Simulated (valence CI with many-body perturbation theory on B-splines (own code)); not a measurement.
**E1 line list for Rg30+**

Method: relativistic CI+MBPT: three valence electrons over a frozen Dirac-Fock core [Xe] 4f14 5d10, radial functions for each j: 8 s, 8 p, 9 d, 9 f, 6 g, 3 h, 2 i, with the one-electron correlation potential Σ1 (screened to all orders), the two-electron term Σ2, the three-electron term Σ3, Breit, model QED; selected single and double excitations, second order for the rest (own B-spline code, finite nucleus).

The last digits are not significant, and no measured levels were compared; by estimate large intervals hold to a few tenths of a per cent, small ones and those within an open d or f shell to about a per cent. Core correlation moves these levels by up to 11000 cm⁻¹, and in measured spectra 5 to 20 % of such shifts remained as error; rates that hang on mixing are uncertain with them. The start configuration was taken from a lighter ion of the sequence.

Lines 51 to 100 of 186 in falling wavelength, among levels below 263180 cm⁻¹, chosen from the strongest by gf and those to the six lowest levels. Wavelengths and rates use the calculated energies. Electric multipoles are in the length gauge, E1 and E2 with the static RPA response of the core. Weak lines are less certain than strong ones. Lines between different terms over intervals too small for the method are left out, as are lines whose strength nearly cancels. Where a level lies close to another of its J and parity, the split of strength between their lines is uncertain. The highest levels of a list are the least certain.

Levels are named by their leading jj configuration (3d3/2^4 stands for four electrons in 3d with j = 3/2), which in mixed levels can hold well under half, so a name can repeat and another be missing. Letters in brackets count levels of one name in rising energy.

```csv
λ vac (Å),Upper,Lower,A (s⁻¹),S (a.u.) with core polarisation,S without
1811,(5f5/2 6s^2) J=5/2 [b],(5f5/2 5f7/2 6s) J=7/2 [b],1.35e+04,2.37e-04,3.52e-04
1810,(5f5/2 5f7/2 6s) J=1/2,(5f5/2 5f7/2^2) J=1/2,9.92e+03,5.81e-05,8.84e-05
1807,(5f5/2 5f7/2 6s) J=9/2 [a],(5f5/2^2 5f7/2) J=9/2 [b],1.49e+03,4.34e-05,6.32e-05
1786,(5f5/2^2 6s) J=7/2,(5f5/2^3) J=5/2,3.71e+01,8.35e-07,8.93e-07
1746,(5f5/2 5f7/2^2) J=3/2 [b],(5f5/2^2 6s) J=3/2,4.67e+03,4.91e-05,7.36e-05
1738,(5f5/2 5f7/2^2) J=11/2 [b],(5f5/2^2 6s) J=9/2,1.27e+03,3.95e-05,6.04e-05
1726,(5f5/2 5f7/2 6s) J=7/2 [a],(5f5/2^2 5f7/2) J=9/2 [b],1.86e+03,3.77e-05,5.35e-05
1706,(5f7/2^2 6s) J=7/2,(5f5/2 5f7/2^2) J=9/2 [c],5.20e+04,1.02e-03,1.52e-03
1664,(5f7/2^3) J=11/2,(5f5/2 5f7/2 6s) J=11/2 [a],1.23e+03,3.35e-05,5.00e-05
1651,(5f5/2 5f7/2 6s) J=11/2 [a],(5f5/2^2 5f7/2) J=11/2 [b],5.71e+03,1.52e-04,2.29e-04
1641,(5f5/2 5f7/2 6s) J=3/2 [b],(5f5/2 5f7/2^2) J=3/2 [a],1.16e+04,1.01e-04,1.55e-04
1631,(5f5/2 5f7/2^2) J=5/2 [b],(5f5/2^2 6s) J=3/2,5.17e+03,6.65e-05,1.02e-04
1577,(5f5/2 5f7/2 6s) J=9/2 [a],(5f5/2^2 5f7/2) J=11/2 [b],1.92e+04,3.72e-04,5.51e-04
1520,(5f5/2 5f7/2 6s) J=13/2,(5f5/2 5f7/2^2) J=13/2 [a],1.85e+03,4.50e-05,6.65e-05
1518,(5f5/2 5f7/2 6s) J=9/2 [b],(5f5/2^2 5f7/2) J=9/2 [b],7.57e+03,1.31e-04,2.01e-04
1465,(5f5/2 5f7/2 6s) J=7/2 [a],(5f5/2^2 5f7/2) J=5/2 [b],1.22e+04,1.52e-04,2.23e-04
1422,(5f5/2 5f7/2 6s) J=1/2,(5f5/2 5f7/2^2) J=3/2 [a],1.03e+05,2.91e-04,4.29e-04
1382,(5f7/2^2 6s) J=13/2,(5f5/2 5f7/2^2) J=13/2 [b],3.37e+04,6.14e-04,9.01e-04
1379,(5f5/2^2 6s) J=3/2,(5f5/2^3) J=5/2,3.82e+04,1.98e-04,2.89e-04
1352,(5f5/2 5f7/2 6s) J=11/2 [b],(5f5/2 5f7/2^2) J=13/2 [a],1.06e+04,1.56e-04,2.34e-04
1352,(5f5/2 5f7/2 6s) J=9/2 [b],(5f5/2^2 5f7/2) J=11/2 [b],1.77e+04,2.16e-04,3.24e-04
1350,(5f5/2 5f7/2 6s) J=9/2 [a],(5f5/2^2 5f7/2) J=7/2 [b],3.02e+03,3.67e-05,5.34e-05
1318,(5f7/2^2 6s) J=13/2,(5f5/2 5f7/2^2) J=11/2 [b],1.99e+03,3.15e-05,4.68e-05
1285,(5f5/2 5f7/2^2) J=5/2 [b],(5f5/2^2 6s) J=7/2,3.53e+03,2.22e-05,3.26e-05
1258,(5f5/2^2 6s) J=5/2,(5f5/2^3) J=5/2,5.79e+03,3.41e-05,5.36e-05
1249,(5f5/2^2 6s) J=1/2,(5f5/2^2 5f7/2) J=3/2 [a],1.43e+04,2.76e-05,3.87e-05
1245,(5f5/2 5f7/2^2) J=7/2 [c],(5f5/2^2 6s) J=5/2,2.31e+03,1.76e-05,2.62e-05
1233,(5f5/2 5f7/2 6s) J=7/2 [b],(5f5/2^2 5f7/2) J=5/2 [b],1.90e+04,1.41e-04,2.12e-04
1198,(5f7/2^2 6s) J=11/2,(5f5/2 5f7/2^2) J=13/2 [b],8.85e+04,9.00e-04,1.34e-03
1191,(5f5/2 5f7/2 6s) J=11/2 [a],(5f5/2^2 5f7/2) J=13/2,3.67e+03,3.67e-05,5.26e-05
1182,(5f5/2 5f7/2 6s) J=9/2 [b],(5f5/2^2 5f7/2) J=7/2 [b],3.50e+03,2.85e-05,4.46e-05
1150,(5f7/2^2 6s) J=11/2,(5f5/2 5f7/2^2) J=11/2 [b],6.49e+03,5.84e-05,8.17e-05
1145,(5f5/2 5f7/2 6s) J=7/2 [a],(5f5/2^2 5f7/2) J=7/2 [a],1.72e+04,1.02e-04,1.47e-04
1118,(5f5/2 5f7/2 6s) J=13/2,(5f5/2^2 5f7/2) J=11/2 [b],9.96e+04,9.62e-04,1.43e-03
1117,(5f5/2^2 6s) J=3/2,(5f5/2^3) J=3/2,7.71e+04,2.12e-04,3.15e-04
1117,(5f5/2 5f7/2 6s) J=11/2 [b],(5f5/2^2 5f7/2) J=9/2 [b],1.88e+03,1.56e-05,2.15e-05
1114,(5f5/2 5f7/2 6s) J=7/2 [a],(5f5/2^2 5f7/2) J=5/2 [a],1.96e+04,1.07e-04,1.58e-04
1106,(5f7/2^2 6s) J=9/2,(5f5/2^2 5f7/2) J=7/2 [c],3.04e+03,2.03e-05,2.95e-05
1075,(5f7/2^2 6s) J=11/2,(5f5/2 5f7/2^2) J=9/2 [b],1.01e+04,7.44e-05,1.10e-04
1074,(5f5/2 5f7/2 6s) J=11/2 [a],(5f5/2^2 5f7/2) J=9/2 [a],2.20e+03,1.62e-05,2.29e-05
1062,(5f5/2 6s^2) J=5/2 [a],(5f5/2^2 6s) J=5/2,4.56e+03,1.62e-05,2.38e-05
1059,(5f5/2 5f7/2^2) J=7/2 [c],(5f5/2^2 6s) J=9/2,1.15e+05,5.40e-04,8.14e-04
1059,(5f7/2^2 6s) J=13/2,(5f5/2 5f7/2^2) J=11/2 [a],2.25e+04,1.85e-04,2.68e-04
1057,(5f7/2^2 6s) J=7/2,(5f5/2 5f7/2^2) J=5/2 [a],3.76e+03,1.76e-05,2.66e-05
1055,(5f7/2^2 6s) J=9/2,(5f5/2 5f7/2^2) J=11/2 [a],3.24e+03,1.88e-05,2.94e-05
1049,(5f5/2 5f7/2 6s) J=9/2 [b],(5f5/2^2 5f7/2) J=7/2 [a],3.53e+03,2.01e-05,3.12e-05
1048,(5f5/2 5f7/2 6s) J=5/2 [b],(5f5/2^2 5f7/2) J=3/2 [b],4.28e+04,1.46e-04,2.17e-04
1048,(5f5/2 5f7/2 6s) J=3/2 [a],(5f5/2^2 5f7/2) J=3/2 [b],4.11e+04,9.33e-05,1.36e-04
1047,(5f5/2 5f7/2^2) J=9/2 [c],(5f5/2^2 6s) J=7/2,2.50e+03,1.42e-05,2.14e-05
1046,(5f5/2 5f7/2 6s) J=3/2 [a],(5f5/2^2 5f7/2) J=1/2,7.49e+03,1.69e-05,2.49e-05
```

The calculation behind this took 2.8 min on one thread of Arm Neoverse V1. The host was shared, so the time is rough.
